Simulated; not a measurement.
Reactions of C$_{3}$H$_{8}$Si$_{2}$ (`C#C[SiH2]C[SiH3]`).

Isolated molecules relaxed with PBE0-D4/def2-TZVP; ΔE leaves out vibrations. CCSD(T)/CBS is the MP2 limit (def2-TZVPP, def2-QZVPP) plus CCSD(T) − MP2 in def2-TZVPP, frozen cores. This one scheme is used for every species. Double bonds are as drawn, so ΔE can hold a change between cis and trans. DFT in def2-TZVPP. No spin–orbit coupling; open shells (•) take unrestricted orbitals. Elements past krypton have def2 core potentials. For Ga, Sb, Se, Te outer-core shells are correlated without core-valence functions, which leaves a few kJ/mol of doubt a bond. Scalar relativity is left out up to krypton. Each species was taken in one conformer, which may not be the lowest.

```json
{"reaction": "`C#C[SiH2]C[SiH3]` + HCl → `[SiH3]C[SiH2]Cl` + `C#C`", "ωB97M-V (kcal/mol)": "-15.3"}
{"reaction": "`C#C[SiH2]C[SiH3]` + `BO` → `BO[SiH2]C#C` + `C[SiH3]`", "ωB97M-V (kcal/mol)": "-18.6"}
{"reaction": "`C#C[SiH2]C[SiH3]` + `BSCO` → `B[SiH2]C[SiH3]` + `C#CSCO`", "ωB97M-V (kcal/mol)": "47.7"}
{"reaction": "`C#C[SiH2]C[SiH3]` + `OB[SiH3]` → `[SiH3]BOC[SiH3]` + `C#C[SiH3]`", "ωB97M-V (kcal/mol)": "27.8"}
{"reaction": "`C#C[SiH2]C[SiH3]` + H–F → `C#C[SiH2]F` + `C[SiH3]`", "ωB97M-V (kcal/mol)": "-30.7"}
{"reaction": "`C#C[SiH2]C[SiH3]` + H₂Se → `[SiH3]C[SiH2][SeH]` + `C#C`", "ωB97M-V (kcal/mol)": "-6.1"}
{"reaction": "`C#C[SiH2]C[SiH3]` → `[CH2][SiH3]`• + `C#C[SiH2]`•", "ωB97M-V (kcal/mol)": "92.8"}
{"reaction": "`C#C[SiH2]C[SiH3]` + H₂Te → `[SiH3]C[SiH2][TeH]` + `C#C`", "ωB97M-V (kcal/mol)": "-5.3"}
{"reaction": "`C#C[SiH2]C[SiH3]` + `C/C=[CH]/[AlH2]` → `[AlH2][SiH2]C[SiH3]` + `C#C/C=C/C`", "ωB97M-V (kcal/mol)": "11.7"}
{"reaction": "`C#C[SiH2]C[SiH3]` + `[GaH2][O][SbH2]` → `C#C[SiH2][GaH2]` + `[SiH3]C[O][SbH2]`", "ωB97M-V (kcal/mol)": "44.5"}
```

Give the CCSD(T)/CBS values in the same order. (An estimate is asked.)

The calculation gave: -14.6, -18.9, 48.0, 28.3, -29.6, -6.6, 92.8, -6.5, 11.5, 45.3 kcal/mol.

Largest T1 diagnostic: 0.030, for `C#C[SiH2]`•, so its coupled-cluster energy is less sure.

Wall times of runs on species here (2 to 14 atoms): PBE0-D4/def2-TZVPP single point (27 runs), 0.15 to 8.5 s each; B97M-V/def2-TZVPP single point (22 runs), 0.45 to 15 s each; wB97M-V/def2-TZVPP single point (27 runs), 0.55 to 22 s each; MP2/def2-QZVPP single point (19 runs), 4.9 to 64 s each; PBE0-D4/def2-TZVP vibrational analysis (22 runs), 1.2 s to 4.4 min each; CCSD(T)/def2-TZVPP single point (27 runs), 0.25 s to 18 min each. They ran on 2 to 4 threads of various AMD EPYC, Arm Neoverse and Intel Xeon processors (where recorded). Some hosts were shared, and the program was a development build.
